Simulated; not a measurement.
A set of 12 reactions (substitution), with CCSD(T)/CBS values in kJ/mol:

```json
{"reaction": "`OBCCO` + CH₃OH → `COCCO` + `BO`", "ΔE": "64.7"}
{"reaction": "`COC(C)Cl` + HI → `COC(Cl)I` + CH₄", "ΔE": "31.5"}
{"reaction": "`CSB(O)CF` + `[OH][AlH][OH]` → `[OH][AlH][O]CF` + `CSBO`", "ΔE": "35.5"}
{"reaction": "`CC([SiH3])BF` + H₂Te → `CC([SiH3])[TeH]` + `BF`", "ΔE": "43.8"}
{"reaction": "`C#CC(O)Cl` + HI → `OC(Cl)I` + `C#C`", "ΔE": "16.3"}
{"reaction": "`C/C=C\\BN` + NH₃ → `C/C=C/N` + `BN`", "ΔE": "67.5"}
{"reaction": "`C[N]=[W](=[N]C)([O]C)[O]C` + `N=CS` → `C/N=C/S` + `C[N]=[W]([OH])(=[N]C)[O]C`", "ΔE": "-29.0"}
{"reaction": "`C[S][Zn][CH](C)C` + `OB(O)F` → `CC(C)OB(O)F` + `C[S][ZnH]`", "ΔE": "31.7"}
{"reaction": "`BC(=O)C=S` + NH₃ → `BC(N)=O` + `C=S`", "ΔE": "-68.8"}
{"reaction": "`CC([SiH3])BF` + NH₃ → `CC(N)BF` + SiH₄", "ΔE": "83.3"}
{"reaction": "`FC(Br)(Br)Br` + H–F → `FC(F)(Br)Br` + HBr", "ΔE": "-12.6"}
{"reaction": "`F/C=C(\\F)C(F)F` + H–F → `FC=C(F)F` + `FCF`", "ΔE": "57.2"}
```

Gas-phase electronic energies from the program, PBE0-D4/def2-TZVP geometries. CBS: MP2 limit from def2 TZ/QZ plus the TZ coupled-cluster correction, frozen cores. This one scheme is used for every species. Double bonds are as drawn, so ΔE can hold a change between cis and trans. DFT in def2-TZVPP. B3LYP here is the variant with VWN-RPA as its local correlation; programs differ in this. def2 core potentials past Kr. For Br, I, Te, W outer-core shells are correlated without core-valence functions, which leaves a few kJ/mol of doubt a bond. Scalar relativity is left out up to krypton. Each species was taken in one conformer, which may not be the lowest. Close contacts that the SMILES don't draw, and that count in the energies: O···B 1.72 Å in `BC(=O)C=S`; O···B 1.68 Å in `BC(N)=O`.

Question: Give the mean, mean absolute and largest difference (level minus CCSD(T)/CBS, kJ/mol) for: r2SCAN-D4, PBE0-D4, ωB97X-V, ωB97M-V, B2PLYP, PBE, r2SCAN, B3LYP, HF/def2-TZVPP, MP2/def2-TZVPP, CCSD/def2-TZVPP, CCSD(T)/def2-TZVPP, HF/CBS(def2), CCSD/CBS(def2). (Best estimate.)

Answer: The calculation gave: 
```csv
level,mean,mean absolute,largest
r2SCAN-D4,-2.6,7.3,-21.7
PBE0-D4,-2.0,7.0,14.3
ωB97X-V,-4.9,10.9,-21.3
ωB97M-V,-2.8,8.1,-18.4
B2PLYP,-3.4,7.0,-13.9
PBE,-3.4,7.6,-19.7
r2SCAN,-3.0,7.7,-22.7
B3LYP,-5.7,10.9,-23.7
HF/def2-TZVPP,-9.4,20.4,-41.8
MP2/def2-TZVPP,1.6,2.8,7.9
CCSD/def2-TZVPP,-1.2,7.3,-13.6
CCSD(T)/def2-TZVPP,-0.7,5.0,9.6
HF/CBS(def2),-9.5,20.1,-41.6
CCSD/CBS(def2),-0.5,2.5,-4.7
```

The largest T1 diagnostic in the set is 0.019, for `BC(=O)C=S` (customary mark 0.02).

CCSD(T)/CBS is a level of theory with its own doubt, and the functionals carry their triple-zeta basis error, so these figures describe this set and don't rank the functionals.

Wall-clock times of runs on species here (2 to 21 atoms): PBE0-D4/def2-TZVPP single point (43 runs), 0.15 to 13 s each on 2 to 4 threads, plus one NVIDIA H100 GPU for 4 of the runs; B97M-V/def2-TZVPP single point (36 runs), 0.45 to 13 s each on 2 to 4 threads, plus one NVIDIA H100 GPU for 3 of the runs; PBE0-D4/def2-TZVP relaxation (43 runs), 0.76 s to 2.4 min each on 2 to 4 threads, plus one NVIDIA H100 GPU for 5 of the runs; PBE0-D4/def2-TZVP vibrational analysis (34 runs), 1.2 s to 3.4 min each on 2 to 4 threads, plus one NVIDIA H100 GPU for one of the runs. They ran on various AMD EPYC, Arm Neoverse and Intel Xeon processors (where recorded). Some hosts and some GPUs were shared, and the program was a development build.
